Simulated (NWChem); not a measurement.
# GaH$_{3}$O$_{2}$F$_{2}$; SMILES of its parts O.[OH][Ga]([F])[F]

```xyz
8

Ga     0.0132     0.1894     0.1319
F      1.6482    -0.2888     0.6327
F     -0.1905     1.7861    -0.5936
O     -1.3875    -0.6596     0.9146
H     -2.1461    -0.0669     1.0638
O     -0.0363    -1.2992    -1.3441
H     -0.7687    -1.7930    -0.9033
H      0.7771    -1.8182    -1.1658
```
Atoms are numbered in this order, from 1.

Computed with NWChem. Medium grid unless said otherwise, to which SCAN and Minnesota functionals are sensitive. Coordinates come from a PBE-D3(BJ)/def2-SVP optimisation. Total energies of different functionals are on different scales.

```tsv
level	energy (Ha)	highest occupied level (eV)	orbital gap (eV)	dipole (D)
B3LYP/def2-SVP	-2276.4544	-8.58	7.54	3.61
PBE/def2-SVP	-2275.7675	-7.05	5.42	3.57
LC-wPBE (HJS exchange hole, range parameter 0.4 per bohr)/def2-SVP	-2275.9471	-11.82	13.54	3.58
KT2/def2-SVP	-2289.1766	[?]	5.41	3.58
B97-2/def2-SVP	-2276.7878	-8.62	7.92	3.62
revPBE/def2-SVP	-2276.1438	-6.99	5.47	3.56
MN15/def2-SVP	-2276.3638	-9.79	10.00	3.61
```

Q: Fill in the missing entries.

A: 
- KT2/def2-SVP, highest occupied level (eV): -7.23
